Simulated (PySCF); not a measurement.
Run record: EPR job, `BP[SiH2][CH][SiH2]N` [radical].

Computed with UKS B3LYP, pcH-1 on B C H N P Si, non-relativistic, mean-field spin-orbit, GIAO (PySCF 2.14.0). Geometry: GFN2-xTB. The input is one job of a driver script: a line of settings, then coordinates in Å.

Command:
```bash
OMP_NUM_THREADS=1 python probes_run.py task.json out
```

Input:
```
{"job": {"kind": "epr", "basis": "pcH-1"}, "charge": 0, "multiplicity": 2}
B      1.618471    -0.207931     1.831430
P      2.009054     1.044588     0.559040
Si     0.071576     1.875387    -0.284625
C     -0.681263     0.576725    -1.345392
Si    -1.348514    -1.095032    -0.806960
N     -1.115871    -1.491475     0.853464
H      2.150956    -1.250218     1.831910
H      0.958526     0.123136     2.742805
H      2.479248     0.292240    -0.498626
H      0.490684     3.095713    -0.980050
H     -0.703427     2.201631     0.919644
H     -0.583101     0.721709    -2.415153
H     -0.669206    -2.161135    -1.552000
H     -2.802193    -1.130638    -0.998793
H     -1.709427    -1.048883     1.537361
H     -0.173111    -1.536873     1.211685
```

Output:
```
UKS, coarse grid
  cycle   1  E = -1044.00780267  |g| = 4.09e-01
  cycle   2  E = -1043.94630089  |g| = 5.37e-01
  cycle   3  E = -1044.07693183  |g| = 7.24e-02
  cycle   4  E = -1044.07923473  |g| = 2.76e-02
  cycle   5  E = -1044.07962093  |g| = 7.41e-03
  cycle   6  E = -1044.07965477  |g| = 3.78e-03
  cycle   7  E = -1044.07966505  |g| = 1.34e-03
  cycle   8  E = -1044.07966720  |g| = 3.13e-04
UKS, final grid
  cycle   1  E = -1044.07973487  |g| = 3.14e-04
  cycle   2  E = -1044.07973485  |g| = 3.80e-04
  cycle   3  E = -1044.07973493  |g| = 5.18e-05
  cycle   4  E = -1044.07973493  |g| = 1.97e-05
E = -1044.07973493 Eh   <S^2> = 0.7543 (exact 0.7500)
g shifts (ppm)      1          2          3
  rmc          -122       -122       -122
  gc             18          5         19
  oz_so        -945       -412        579
  total       -1049       -529        476
hyperfine (MHz)  atom isotope    a_iso     a_fc   dipolar eigenvalues
    0   11B       1.36       1.40     -2.10     -1.31      3.41
    1   31P       5.65       5.83    -34.08    -28.13     62.22
    2  29Si      46.39      46.47     -2.65     -0.14      2.79
    3   13C      73.47      73.55    -69.02    -68.33    137.35
    4  29Si      39.85      39.91     -1.87      0.54      1.33
    5   14N      -0.21      -0.21     -0.34     -0.02      0.35
    6    1H      -0.96      -0.96     -1.54     -0.51      2.05
    7    1H      -1.97      -1.97     -1.54     -0.23      1.78
    8    1H      -1.65      -1.66     -3.44     -0.71      4.15
    9    1H      -1.68      -1.68     -2.77     -2.33      5.10
   10    1H      44.11      44.11     -2.81     -1.94      4.74
   11    1H     -50.47     -50.48    -33.24     -0.64     33.88
   12    1H      45.38      45.38     -2.93     -1.91      4.84
   13    1H      66.75      66.75     -3.32     -1.41      4.72
   14    1H      -0.56      -0.56     -1.68     -1.13      2.81
   15    1H      -0.57      -0.57     -1.95     -0.94      2.89
```

rmc, gc and oz_so are the mass-correction, gauge-correction and orbital-Zeeman/spin–orbit parts of the g shift along its three principal axes; a_iso is the isotropic hyperfine coupling and a_fc its Fermi-contact part. The program numbers atoms from 0.

Question: How far is ⟨S²⟩ from the pure-spin value?

Answer: S = 0.5 gives S(S+1) = 0.75; the run has 0.7543, 0.0043 more.

Question: Get g_iso from the total shifts.

Answer: Their mean is -367 ppm; added to g_e = 2.002319 it gives 2.00195.

In short: ⟨S²⟩ 0.754; g_iso 2.0020.

Geometry: GFN2-xTB, one conformer, isolated molecule. Note that the optimisation stopped short of convergence; the values belong to its last geometry.

Time: 99 s wall (with the writing of density and orbital grids); peak memory 0.96 GiB. Hardware: one thread of an Arm Neoverse V2, no GPU, shared host with 96 logical CPUs at a one-minute load of 67.
Labels such as C1 count atoms from 1, the log's own numbers from 0.
